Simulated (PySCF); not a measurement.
Mean polarisability (bohr³) of eight silicon and germanium compounds: PBE beside r2SCAN, computed with PySCF for isolated molecules in the bases named; differences from unrounded values. The eight are the first of their class met in an unordered collection, after screening for sound electronic states; none was chosen by its value. Each molecule has one DFT geometry for both levels.

| molecule | basis | r2SCAN | PBE | difference |
|---|---|---|---|---|
| silyloxysilylformaldehyde (CH₆O₂Si₂), SMILES O=C[SiH2]O[SiH3] | def2-TZVP | 69.2 | 71.8 | 2.6 |
| C3H7FSi2, SMILES C#C[SiH2][C@H](F)[SiH3] | def2-TZVP | 86.9 | 89.4 | 2.6 |
| Si(Me)2(OH)2 (C2H8O2Si), SMILES C[Si](C)(O)O | def2-TZVP | 55.8 | 57.7 | 1.9 |
| GeH₆O₂Si, SMILES [OH][GeH2][O][SiH3] | def2-TZVP | 60.9 | 63.1 | 2.2 |
| C3H8OSi, SMILES C1([SiH3])(CC1)O | def2-TZVP | 66.4 | 68.3 | 1.8 |
| C3H7NSi, SMILES C1=CCN1[SiH3] | def2-TZVP | 68.9 | 70.6 | 1.7 |
| C2H4FNOSi, SMILES O=C=N[SiH2]CF | def2-TZVP | 58.9 | 61.0 | 2.1 |
| CH7FOSi2, SMILES F[SiH2][SiH2]CO | def2-TZVP | 71.7 | 74.1 | 2.4 |

PBE lies below r2SCAN in 0 and above it in 8 of the eight; the mean signed difference is 2.2 and the largest 2.6 bohr³.
